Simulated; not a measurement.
Program: an electronic-structure code.

Input file:

```yaml
crystal:
  periodic: [false, false, false]
  atoms:
    - { symbol: W, position_ang: [0.1123, -0.282409, 0.170957] }
    - { symbol: O, position_ang: [-0.317396, -0.324804, 1.986911] }
    - { symbol: H, position_ang: [-1.001233, 0.040495, 2.515322] }
    - { symbol: H, position_ang: [1.669778, 0.397908, 0.216582] }
    - { symbol: H, position_ang: [0.292299, 1.250615, -0.438348] }
    - { symbol: H, position_ang: [-1.174721, 0.747922, 0.117999] }
    - { symbol: Cl, position_ang: [0.419982, -2.463886, -0.493818] }
    - { symbol: H, position_ang: [-0.815217, -0.230968, -1.212642] }
basis:
  gaussian: { orbitals: def2-SVP }
hamiltonian:
  xc: hf
md:
  timestep: 0.25
  n_steps: 25
  ensemble: npt_langevin
  temperature: 400.0
  initial_velocities: maxwell_boltzmann
  seed: 43829
  pressure: 1.0
```

Launched with:

```bash
$ dft run input.yaml --threads 1 --pin off --max-ram 2048MiB --backend cpu --events-out ev --progress --plain --runs-dir out
```

Problem. Does this input run?

Solution. The input was rejected before any iteration.

```
Error: invalid value for `basis.gaussian`: such a run doesn't read md.pressure; remove what it names
```

Cost: the run behind this (8 atoms in its input) lasted 0.02 s of wall time on one thread of Arm Neoverse V1. The host was shared, and the program was a development build.
